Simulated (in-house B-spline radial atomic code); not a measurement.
Configurations of No V (No4+), with energies counted from [Rn] (5f5/2)6 (5f7/2)6. Level of theory: Dirac-Hartree-Fock, average of each configuration as written, Fermi nucleus of rms radius 5.89892 fm; calculated with an all-electron radial atomic-structure program (B-spline basis). Energies include first-order Breit, QED and recoil terms.

Occupations are held fixed; configurations that lie above the ionisation limit could autoionise.

```
                                                   configuration  E - E(ref) (eV)  highest orbital  its <r> (bohr)
                                 [Rn] (5f5/2)3 (5f7/2)8 (7p1/2)1           32.353            7p1/2           3.029
                                 [Rn] (5f5/2)4 (5f7/2)7 (9g7/2)1           59.673            9g7/2           22.05
 [Xe] 4f14 5d10 (5f5/2)4 (5f7/2)8 6s2 (6p1/2)2 (6p3/2)3 (9p1/2)1            63.63            9p1/2           8.256
[Xe] 4f14 5d10 (5f5/2)4 (5f7/2)8 6s2 (6p1/2)2 (6p3/2)3 (10p1/2)1           67.232           10p1/2           11.75
 [Xe] 4f14 5d10 (5f5/2)6 (5f7/2)6 6s2 (6p1/2)1 (6p3/2)4 (9d5/2)1           82.055            9d5/2           10.59
  [Xe] 4f14 (5d3/2)4 (5d5/2)5 (5f5/2)5 (5f7/2)7 6s2 6p6 (8g9/2)1           204.88            8g9/2           16.96
```

Order these further configurations by energy, lowest first.
A. [Xe] 4f14 5d10 (5f5/2)5 (5f7/2)7 (5g9/2)1 6s2 (6p1/2)1 (6p3/2)4
B. [Xe] 4f14 (5d3/2)4 (5d5/2)5 (5f5/2)5 (5f7/2)7 6s2 6p6 (7g9/2)1
C. [Xe] 4f14 (5d3/2)4 (5d5/2)5 (5f5/2)6 (5f7/2)6 6s2 6p6 (8p1/2)1
D. [Rn] (5f5/2)5 (5f7/2)7
E. [Rn] (5f5/2)4 (5f7/2)8

D (2.6674 eV), E (4.6189 eV), A (79.929 eV), C (187.4 eV), B (203.24 eV).

How far above the reference does [Rn] (5f5/2)3 (5f7/2)8 10s1 lie?

56.064 eV; its least bound orbital is 10s1/2 with <r> = 10.84 bohr.

How far above the reference does [Rn] (5f5/2)3 (5f7/2)8 (10d5/2)1 lie?

58.735 eV; its least bound orbital is 10d5/2 with <r> = 14.52 bohr.

Time and hardware: 14 timed runs behind this took 1.4 to 3.5 s of wall time each (median 1.6 s), on one thread (processor not recorded).
